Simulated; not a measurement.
A set of 12 reactions (substitution), with CCSD(T)/CBS values in kJ/mol:

| reaction | ΔE |
| --- | --- |
| `Cl[C@H]1C[Si@@H]1Cl` + H–F → `F[C@H]1C[Si@@H]1Cl` + HCl | 40.4 |
| `CNB[SiH2]O` + `C[Si](O)(O)F` → `CO[Si](C)(O)F` + `NB[SiH2]O` | 30.0 |
| `B[CH2][Zn][NH2]` + `OBS` → `BCSBO` + `[NH2][ZnH]` | 61.6 |
| `CC(C)(O)Cl` + NH₃ → `CC(C)(N)O` + HCl | 21.6 |
| `CCC(=O)CC(C)=O` + `O[CH2][GaH2]` → `CO[CH2][GaH2]` + `CC(=O)CC(C)=O` | 38.9 |
| `CC(C)N[SiH3]` + NH₃ → `CC(N)N[SiH3]` + CH₄ | 11.8 |
| `C=C[SiH2]NC` + `N=O` → `CN=O` + `C=C[SiH2]N` | -57.8 |
| `C[O][Mo]([F])([F])([F])([Cl])[O]C` + `[OH][Al]([OH])[Cl]` → `C[O][Al]([OH])[Cl]` + `C[O][Mo]([OH])([F])([F])([F])[Cl]` | 39.6 |
| `O=CC([SiH3])[SiH3]` + H₂Se → `O=CC([SiH3])[SeH]` + SiH₄ | 47.5 |
| `[BH2][GaH][O]C` + `[OH][Ga]([OH])[OH]` → `C[O][Ga]([OH])[OH]` + `[BH2][GaH][OH]` | 6.2 |
| `FC(F)(F)S[SiH3]` + `OBF` → `FBOC(F)(F)F` + `[SiH3]S` | -15.1 |
| `Cc1cc(C)cc(O)c1` + `NC=[Se]` → `CNC=[Se]` + `Cc1cccc(O)c1` | 22.3 |

Isolated molecules relaxed with PBE0-D4/def2-TZVP; ΔE leaves out vibrations. CCSD(T)/CBS is the MP2 limit (def2-TZVPP, def2-QZVPP) plus CCSD(T) − MP2 in def2-TZVPP, frozen cores. This one scheme is used for every species. Functionals use def2-TZVPP. def2 core potentials past Kr. For Ga, Mo, Se outer-core shells are correlated without core-valence functions, which leaves a few kJ/mol of doubt a bond. Scalar relativity is left out up to krypton. One conformer a species, not always the lowest. Close contacts that the SMILES don't draw, and that count in the energies: S···B 2.14 Å in `BCSBO`.

Task: Give the mean, mean absolute and largest difference (level minus CCSD(T)/CBS, kJ/mol) for: PBE0-D4, ωB97X-V, B2PLYP, PBE, r2SCAN, HF/def2-TZVPP, CCSD/def2-TZVPP, CCSD(T)/def2-TZVPP, HF/def2-QZVPP, MP2/def2-QZVPP, SCS-MP2/def2-QZVPP, HF/CBS(def2), MP2/CBS(def2), CCSD/CBS(def2). (Estimate.)

Result: the program gave:
```json
{"level": "PBE0-D4", "mean": "-2.3", "mean absolute": "3.3", "largest": "-9.1"}
{"level": "ωB97X-V", "mean": "-3.7", "mean absolute": "4.3", "largest": "-14.5"}
{"level": "B2PLYP", "mean": "-2.4", "mean absolute": "3.5", "largest": "-11.1"}
{"level": "PBE", "mean": "-3.4", "mean absolute": "5.9", "largest": "-15.5"}
{"level": "r2SCAN", "mean": "-3.4", "mean absolute": "5.0", "largest": "-15.3"}
{"level": "HF/def2-TZVPP", "mean": "-6.1", "mean absolute": "11.1", "largest": "-32.5"}
{"level": "CCSD/def2-TZVPP", "mean": "-2.0", "mean absolute": "4.3", "largest": "-12.2"}
{"level": "CCSD(T)/def2-TZVPP", "mean": "-1.5", "mean absolute": "2.6", "largest": "-7.7"}
{"level": "HF/def2-QZVPP", "mean": "-6.2", "mean absolute": "11.3", "largest": "-32.7"}
{"level": "MP2/def2-QZVPP", "mean": "2.0", "mean absolute": "2.8", "largest": "10.8"}
{"level": "SCS-MP2/def2-QZVPP", "mean": "0.1", "mean absolute": "1.4", "largest": "2.7"}
{"level": "HF/CBS(def2)", "mean": "-6.2", "mean absolute": "11.3", "largest": "-32.7"}
{"level": "MP2/CBS(def2)", "mean": "2.7", "mean absolute": "3.9", "largest": "13.3"}
{"level": "CCSD/CBS(def2)", "mean": "-0.5", "mean absolute": "1.8", "largest": "-4.5"}
```

The largest T1 diagnostic in the set is 0.025, for `C[O][Mo]([OH])([F])([F])([F])[Cl]` (customary mark 0.02).

CCSD(T)/CBS is a level of theory with its own doubt, and the functionals carry their triple-zeta basis error, so these figures describe this set and don't rank the functionals.

Wall times of runs on species here (2 to 19 atoms): PBE0-D4/def2-TZVPP single point (46 runs), 0.15 to 7.5 s each on 2 to 8 threads, plus one NVIDIA H100 GPU for 6 of the runs; wB97X-V/def2-TZVPP single point (46 runs), 0.4 to 18 s each on 2 to 8 threads, plus one NVIDIA H100 GPU for 6 of the runs; CCSD(T)/def2-QZVPP single point (12 runs), 0.75 to 80 s each on 2 to 4 threads, plus one NVIDIA H100 GPU for 3 of the runs; PBE0-D4/def2-TZVP relaxation (46 runs), 0.65 s to 2.1 min each on 2 to 8 threads, plus one NVIDIA H100 GPU for 8 of the runs; CCSD(T)/def2-TZVPP single point (44 runs), 0.25 s to 18 min each on 2 to 8 threads, plus one NVIDIA H100 GPU for 10 of the runs; PBE0-D4/def2-TZVP vibrational analysis (37 runs), 1.2 s to 5.3 min each on 2 to 8 threads, plus one NVIDIA H100 GPU for 4 of the runs. They ran on various AMD EPYC, Arm Neoverse and Intel Xeon processors (where recorded). Some hosts and some GPUs were shared with other jobs. The program was a development build.
